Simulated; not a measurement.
PBE exchange is replaced step by step with exact exchange (0 % is PBE, 25 % PBE0; no dispersion term), basis def2-SVP. System: MoCpCl2(py) (C₁₀H₁₀Cl₂MoN). The state is a quartet with charge 0. Geometry: r2SCAN-D4/def2-SVP, each spin state at its own.

Left out: 50 %, where a state is spin-contaminated, unstable or flagged.

Geometry of the quartet:

Cartesian coordinates in Å:
```
Mo 0.2444 -1.1122 0.8278
C 0.8824 -1.5184 -1.3805
C 0.2364 -2.6924 -0.8985
C 1.0270 -3.2160 0.1756
C 2.1578 -2.3662 0.3421
C 2.0799 -1.3154 -0.6211
H 0.5247 -0.8802 -2.1907
H -0.7050 -3.1067 -1.2602
H 0.7889 -4.0948 0.7758
H 2.9298 -2.4737 1.1046
H 2.8024 -0.5087 -0.7519
Cl 1.1891 -0.2294 2.8285
Cl -1.8727 -1.7614 1.7088
N -0.5773 0.8646 0.3861
C -1.8209 1.0016 -0.1239
C -2.3178 2.2337 -0.5396
C -1.5106 3.3685 -0.4226
C -0.2325 3.2264 0.1239
C 0.1972 1.9635 0.5215
H -2.4200 0.0869 -0.1625
H -3.3317 2.2950 -0.9425
H -1.8753 4.3489 -0.7423
H 0.4304 4.0854 0.2540
H 1.1735 1.8011 0.9878
```

In the def2 sets Mo takes a core potential; there is no spin–orbit coupling. At PBE with 35 % exact exchange/def2-SVP the charge 0 doublet is spin-contaminated (final ⟨S²⟩ up to 0.93, 0.75 for a pure state).

HOMO and LUMO are taken over both spins.

```
exact exchange (%)  HOMO (eV)  LUMO (eV)  gap (eV)   ⟨S²⟩  doublet − quartet (kJ/mol)
                 5      -4.08      -2.98      1.10  3.767                        18.9
                15      -4.64      -2.63      2.01  3.769                        29.3
                35      -5.80      -1.93      3.87  3.774                        48.8
```

Estimate the row for 10 %.


| exact exchange (%) | HOMO (eV) | LUMO (eV) | gap (eV) | ⟨S²⟩ | doublet − quartet (kJ/mol) |
| --- | --- | --- | --- | --- | --- |
| 10 | -4.36 | -2.81 | 1.55 | 3.768 | 24.1 |

Time and hardware: 8 timed runs behind this (inputs of 24 atoms) took 9.5 to 16 s of wall time each (median 13 s), on one NVIDIA H100 GPU, with 2 threads of AMD EPYC 7R13. Launch command: `dft run in.yaml --threads 2 --pin off --events-out ev --progress --plain --max-ram 32768MiB --backend cuda --devices 0, --max-vram 18GiB`. The hosts and some GPUs were shared with other jobs. The program was a development build.
